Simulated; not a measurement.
Correlation energies from several functionals, in hartree. Species: Xe [Xe]; Ca [Ar] 4s2; Tl2+ [Xe] 4f14 5d10 6s1. All-electron calculation, non-relativistic Kohn-Sham, PBE, spin-polarised, spherical densities, point nucleus. Program: a radial shooting solver on a logarithmic mesh with Libxc functionals. Every spin shell is full or empty, so the densities are truly spherical. Functionals are evaluated on that one density, not self-consistently.

[
 {"functional": "PW92", "Xe": "-5.1784", "Ca": "-1.5764", "Tl2+": "-8.3462"},
 {"functional": "PZ", "Xe": "-5.1791", "Ca": "-1.5739", "Tl2+": "-8.3526"},
 {"functional": "Wigner", "Xe": "-2.8816", "Ca": "-1.0191", "Tl2+": "-4.2791"},
 {"functional": "Chachiyo", "Xe": "-5.1111", "Ca": "-1.5489", "Tl2+": "-8.2560"},
 {"functional": "PBE", "Xe": "-2.9169", "Ca": "-0.77391", "Tl2+": "-4.9159"},
 {"functional": "PBEsol", "Xe": "-3.2957", "Ca": "-0.90015", "Tl2+": "-5.4976"},
 {"functional": "AM05", "Xe": "-4.8290", "Ca": "-1.4325", "Tl2+": "-7.8701"},
 {"functional": "OP (B88)", "Xe": "-2.6664", "Ca": "-0.79641", "Tl2+": "-4.2585"},
 {"functional": "B95", "Xe": "-3.5543", "Ca": "-0.91181", "Tl2+": "-6.1055"},
 {"functional": "Tao-Mo", "Xe": "-2.8186", "Ca": "-0.71722", "Tl2+": "-4.8075"}
]

Run times: 3 timed runs behind this took 0.17 to 0.32 s of wall time each, on one thread (processor not recorded).
